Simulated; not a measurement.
Reactions of C2H5GaO (`C[C](=O)[GaH2]`).

Program: an electronic-structure code. Geometries: PBE0-D4/def2-TZVP. ΔE: electronic, gas phase. CCSD(T)/CBS is the MP2 limit (def2-TZVPP, def2-QZVPP) plus CCSD(T) − MP2 in def2-TZVPP, frozen cores. This one scheme is used for every species. Functionals use def2-TZVPP. Elements past krypton have def2 core potentials. For Ga, I, Te outer-core shells are correlated without core-valence functions, which leaves a few kJ/mol of doubt a bond. Scalar relativity is left out up to krypton. One conformer a species, not always the lowest. Close contacts that the SMILES don't draw, and that count in the energies: Ga···O 2.46 Å in `[CH2]1O[CH2][GaH]1`; Ga···I 3.02 Å in `FC(I)[CH2][GaH2]`.

| reaction | ωB97X-V (kJ/mol) | PBE0-D4 (kJ/mol) | B2PLYP (kJ/mol) | PBE-D4 (kJ/mol) | CCSD(T)/CBS(def2) (kJ/mol) |
| --- | --- | --- | --- | --- | --- |
| `C[C](=O)[GaH2]` + H₂ → `O=[CH][GaH2]` + CH₄ | -28 | -25 | -32 | -20 | -26 |
| `C[C](=O)[GaH2]` + `N=CO` → `O/C=[N]/[GaH2]` + `CC=O` | -57 | -54 | -61 | -48 | -56 |
| `C[C](=O)[GaH2]` + `CCC` → `C[CH](C)[GaH2]` + `CC=O` | 11 | 12 | 15 | 18 | 8 |
| `C[C](=O)[GaH2]` → `[CH3][GaH][CH]=O` | 7 | 9 | 5 | 11 | 2 |
| `C[C](=O)[GaH2]` → `[CH2]1O[CH2][GaH]1` | 95 | 90 | 105 | 97 | 94 |
| `C[C](=O)[GaH2]` + `CC(F)I` → `FC(I)[CH2][GaH2]` + `CC=O` | -12 | -18 | -10 | -14 | -19 |
| `C[C](=O)[GaH2]` + `[SiH3][TeH]` → `CC(=O)[Te][SiH3]` + `[GaH3]` | -9 | -16 | -11 | -20 | -11 |
| `C[C](=O)[GaH2]` + NH₃ → `[NH2][GaH2]` + `CC=O` | -75 | -69 | -76 | -61 | -73 |
| `C[C](=O)[GaH2]` + `CC[TeH]` → `CC(C)[TeH]` + `O=[CH][GaH2]` | 37 | 39 | 39 | 41 | 34 |
| `C[C](=O)[GaH2]` + H₂O → `O=[C](O)[GaH2]` + CH₄ | -70 | -67 | -69 | -68 | -55 |

Largest T1 diagnostic: 0.017, for `C[C](=O)[GaH2]`.

Wall-clock times of runs on species here (2 to 13 atoms): PBE-D4/def2-TZVPP single point (22 runs), 0.1 to 4.8 s each on 2 to 4 threads; PBE0-D4/def2-TZVP vibrational analysis (21 runs), 0.15 s to 3.1 min each on 2 to 4 threads, plus one NVIDIA H100 GPU for one of the runs. They ran on various AMD EPYC, Arm Neoverse and Intel Xeon processors (where recorded). Some hosts and some GPUs were shared with other jobs. The program was a development build.
